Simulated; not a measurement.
Hf69+, configuration [He] 2s1. All-electron calculation, scalar-relativistic Kohn-Sham, LDA (Slater exchange, Perdew-Wang correlation), spin-polarised, spherical densities, point nucleus; open shells are filled with parallel spins first (spin-orbit coupling, left out, can overturn this in heavy ions). Program: a radial shooting solver on a logarithmic mesh with Libxc functionals.

Radial electron density D(r) = 4 pi r^2 rho(r):

r (bohr),D(r) (e/bohr),spin D(r)
0.001624,13.13,0.876
0.001952,17.12,1.13
0.002365,22.36,1.47
0.002842,28.53,1.85
0.003444,36.24,2.32
0.00414,44.79,2.81
0.005016,54.66,3.33
0.006078,64.90,3.80
0.007306,74.19,4.11
0.008852,82.03,4.18
0.01064,86.30,3.89
0.01289,85.91,3.15
0.0155,80.05,2.08
0.01878,68.48,0.851
0.02257,53.85,0.0606
0.02735,38.04,0.346
0.03287,25.68,2.25
0.03983,17.99,5.95
0.04788,15.47,10.2
0.05801,15.41,13.7
0.06973,14.77,14.3
0.08449,11.85,11.8
0.1016,7.588,7.58
0.1231,3.548,3.55
0.1479,1.230,1.23
0.1792,0.2703,0.270
0.2154,0.03976,0.0398
0.261,0.003010,0.00301

D(r) has 2 maxima, at r = 0.0116, 0.0589 bohr, and minima at 0.0519 bohr, inside which lie 2.17 electrons.

The run behind this took 0.05 s of wall time on one thread of Arm Neoverse V2. The host was shared with other jobs, which can slow a run.
